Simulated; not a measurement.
Results of a calculation; reference values are marked as such.
Cf3+, 95 electrons, occupied as [Rn] 5f7.5 6d1.5 (fractional occupations, a model configuration).

Level of theory: scalar-relativistic Kohn-Sham, BLYP, spin-unpolarised, spherical densities, point nucleus (a radial shooting solver on a logarithmic mesh with Libxc functionals).

Energy parts (hartree):
total: -32944.8578
kinetic: 40020.6030
electron-nucleus: -84444.8674
Hartree: 12009.5265
exchange-correlation: -530.1200

Orbitals (lengths in bohr, moments of r in powers of bohr; r(max) is where P^2 peaks):
orbital  occ.  eigenvalue (hartree)    r(max)
1s          2             -4993.698  0.007183
2s          2             -958.1426   0.04360
2p          6             -775.6802   0.03806
3s          2             -247.7770    0.1240
3p          6             -197.9331    0.1286
3d         10             -159.2010    0.1055
4s          2             -66.44196    0.2754
4p          6             -50.22484    0.2978
4d         10             -35.48118    0.3003
4f         14             -20.38303    0.2576
5s          2             -16.23385    0.5626
5p          6             -11.06193    0.6290
5d         10              -6.04845    0.7021
5f        7.5              -1.45127    0.8535
6s          2              -3.32055     1.169
6p          6              -2.04224     1.401
6d        1.5              -0.94538     1.911

The highest occupied level is 6d at -25.725 eV. Summed over all electrons, <r^2> = 53.45 bohr^2, which gives a Langevin (diamagnetic) susceptibility term of -42.3 x 10^-6 cm^3/mol.

Run time: the run behind this took 0.3 s on one thread (processor not recorded).
